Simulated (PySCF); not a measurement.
Bonds: Al1-N2, Al1-F15, Al1-F16, Al1-F17, N2-C3, N2-C4, N2-C5. C3 carries H6, H7, H8; C4 carries H9, H10, H11; C5 carries H12, H13, H14.

Geometry: PBE0-D3(BJ)/def2-SVP; GIAO absolute shieldings from PySCF, gas phase, non-relativistic, averaged over equivalent atoms.

At PBE/pcSseg-1 (pcSseg-2 on Al) (207 basis functions, 58 s wall time on 1 thread of an Intel Xeon, shared host):
```csv
atoms,σ (ppm)
Al1,495.5
N2,209.4
C3/C4/C5,132.9
H6/H7/H8/H9/H10/H11/H12/H13/H14,28.65
F15/F16/F17,372.3
```

Q: Predict the values at PBE0/pcSseg-1 (pcSseg-2 on Al) on the same geometry.

A: 
| atoms | σ at PBE0/pcSseg-1 (pcSseg-2 on Al) | change |
| --- | --- | --- |
| Al1 | 510.7 | +15.2 |
| N2 | 221.0 | +11.6 |
| C3/C4/C5 | 138.8 | +5.9 |
| H6/H7/H8/H9/H10/H11/H12/H13/H14 | 28.72 | +0.07 |
| F15/F16/F17 | 384.1 | +11.8 |

The largest change is at Al1 (aluminium bonded to 3 F, N). Cost: 207 basis functions, 70 s wall time on 1 thread of an Intel Xeon, shared host.
